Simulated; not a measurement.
The numbers below are computed, except where a source is named.
Species: neutral aluminium. Configuration: [Ne] 3s2 3p1.

Code: a radial shooting solver on a logarithmic mesh with Libxc functionals. Model: scalar-relativistic Kohn-Sham, PBE, spin-polarised, spherical densities, point nucleus; open shells are filled with parallel spins first.

Energy parts (hartree):
| part | energy |
|---|---|
| total | -242.69177 |
| kinetic | 243.13459 |
| electron-nucleus | -580.41242 |
| Hartree | 113.02708 |
| exchange-correlation | -18.44101 |

Orbitals (lengths in bohr, moments of r in powers of bohr; <r^-3> diverges for s and p1/2):
| orbital | occ. | eigenvalue (hartree) | <r^2> | <1/r> | <r^-3> |
|---|---|---|---|---|---|
| 1s up | 1 | -55.53109 | 0.01946 | 12.63 | - |
| 1s down | 1 | -55.52944 | 0.01946 | 12.63 | - |
| 2s up | 1 | -3.97286 | 0.4701 | 2.339 | - |
| 2s down | 1 | -3.97083 | 0.4701 | 2.338 | - |
| 2p up | 3 | -2.55747 | 0.4633 | 2.209 | 35.76 |
| 2p down | 3 | -2.55489 | 0.4631 | 2.209 | 35.75 |
| 3s up | 1 | -0.29568 | 7.571 | 0.5260 | - |
| 3s down | 1 | -0.26759 | 7.521 | 0.5326 | - |
| 3p up | 1 | -0.11062 | 13.89 | 0.3918 | 1.350 |
| 3p down | 0 | -0.08171 | 14.58 | 0.3878 | 1.348 |

The highest occupied level is 3p up at -3.010 eV. The density falls to 0.001 e/bohr^3 at r = 4.54 bohr. Spin moment in Bohr magnetons: 1. For comparison, the ionisation energy in NIST's Atomic Spectra Database is 5.986 eV (measured). In exact Kohn-Sham theory the highest level is minus the ionisation energy, but local and semilocal functionals leave it too shallow, through self-interaction and a potential that decays too fast; potentials with the right tail come closer.

Run time: the calculation behind this needed 0.11 s of wall time on one thread (processor not recorded).
